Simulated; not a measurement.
Consider the substitution at a C–C bond: `CC(C)(C)S` + `C[S][Sn][SH]` → `C[S][Sn][S]C` + `CC(C)S`.

Program: an electronic-structure code. Geometries: PBE0-D4/def2-TZVP. ΔE: electronic, gas phase. CCSD(T)/CBS is the MP2 limit (def2-TZVPP, def2-QZVPP) plus CCSD(T) − MP2 in def2-TZVPP, frozen cores. Functionals use def2-TZVPP. B3LYP here is the variant with VWN-RPA as its local correlation; programs differ in this. Elements past krypton have def2 core potentials. For Sn outer-core shells are correlated without core-valence functions, which leaves a few kJ/mol of doubt a bond. One conformer a species, not always the lowest.

| level | ΔE (kcal/mol) | difference from CCSD(T)/CBS |
| --- | --- | --- |
| PBE-D4 | 8.7 | -2.3 |
| r2SCAN-D4 | 10.3 | -0.7 |
| PBE0-D4 | 9.7 | -1.3 |
| ωB97M-V | 11.0 | 0.0 |
| PBE | 8.6 | -2.4 |
| r2SCAN | 10.3 | -0.7 |
| B3LYP | 8.8 | -2.2 |
| MP2/def2-TZVPP | 12.0 | 1.0 |
| SCS-MP2/def2-TZVPP | 11.5 | 0.5 |
| CCSD/def2-TZVPP | 11.7 | 0.7 |
| CCSD(T)/def2-TZVPP | 11.5 | 0.5 |
| HF/def2-QZVPP | 10.5 | -0.5 |
| MP2/def2-QZVPP | 11.8 | 0.8 |
| SCS-MP2/def2-QZVPP | 11.2 | 0.2 |
| HF/CBS(def2) | 10.5 | -0.5 |
| CCSD/CBS(def2) | 11.2 | 0.2 |
| CCSD(T)/CBS | 11.0 | 0 |

Largest T1 diagnostic among the species: 0.016.

From PBE to PBE0 (25 % exact exchange), in def2-TZVPP and without D4, ΔE moves by +1.1 kcal/mol. In def2-TZVPP, CCSD(T) changes the Hartree–Fock value by +0.9 kcal/mol (the triples alone add −0.2 kcal/mol) and MP2 changes it by +1.5 kcal/mol.

CCSD(T)/CBS has its own doubt, a few kJ/mol and more with outer-core shells, so smaller differences from it don't rank the levels.

Wall-clock times of runs on species here (8 to 15 atoms): PBE-D4/def2-TZVPP single point (4 runs), 1.6 to 6.5 s each on 2 to 4 threads, plus one NVIDIA H100 GPU for one of the runs; PBE0-D4/def2-TZVP vibrational analysis (3 runs), 93 s to 5.1 min each on 2 to 4 threads, plus one NVIDIA H100 GPU for one of the runs. They ran on AMD EPYC 7R13 or Intel Xeon (where recorded). Some hosts and some GPUs were shared with other jobs. The program was a development build.
